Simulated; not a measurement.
Input:

Input:
```yaml
crystal:
  periodic: [false, false, false]
  atoms:
    - {symbol: Ag, position_ang: [-0.00000000, -0.00000000, -0.31682699]}
    - {symbol: F, position_ang: [0.00000000, 0.00000000, 1.65454095]}
basis:
  gaussian:
    orbitals: def2-TZVPD
hamiltonian:
  xc: {name: PBE-QIDH}
total_charge: 1
magnetization: {spin_polarized: true, initial_magnetization: 1}
correlation: {electrons: outside_noble_gas}
```

Problem. Predict the final energy.

Solution. -246.16581 Eh (PBE-QIDH/def2-TZVPD). The basis has 80 functions.

The spin state was set by rule; other spins were not relaxed.
